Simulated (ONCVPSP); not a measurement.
**PBE ONCV dataset for zinc, scalar-relativistic all-electron reference.**

* Element: Zn (Z = 30)
* Generator: ONCVPSP 4.0.1
* Type: optimised norm-conserving Vanderbilt (ONCV)
* Functional: PBE
* Relativity: scalar-relativistic
* Frozen core: [Ne] 3s2
* Valence charge: 18
* Reference configuration: 3p6 3d10 4s2
* Partial waves: 4s: rc 2.10 bohr, ncon 4, nbas 8, qcut 3 1/bohr, 2 projectors, debl 3.3 Ha; 3p: rc 0.95 bohr, ncon 3, nbas 6, qcut 15.8 1/bohr, 1 projector; 3d: rc 1.50 bohr, ncon 3, nbas 7, qcut 11.3 1/bohr, 2 projectors, debl 2.9 Ha
* Local potential: polynomial inside 0.70 bohr (lpopt 2, dvloc0 1 Ha)
* Core correction: polynomial model core, fcfact 0.45

All-electron outer shells of the reference configuration (PBE, scalar-relativistic, ld1.x):

```tsv
shell	level (eV)	outermost node (bohr)	outermost maximum (bohr)
3s	-129.23	0.28	0.59
3p	-83.40	0.25	0.59
3d	-10.14	–	0.57
4s	-5.98	0.85	2.09
```

Q: Does the generator finish with these settings?

A: Yes, a potential is produced and its reference levels are reproduced.

Q: Estimate the cutoffs (Ha) at which the residual kinetic energy of the hardest occupied pseudo-wave falls to 1 and 0.1 mHa per electron.

A: 48 Ha and 85 Ha.

Q: What does a ghost test show?

A: No bound ghost flagged; GHOST(+) flagged for s at 5.7 eV.

Its largest configuration-test error is +88 meV (3p6 3d9 4s2). 1 of 4 tests not solved or not reliable.

Timing: the ONCVPSP run behind this took 2.3 s of wall time on one thread (processor not recorded).
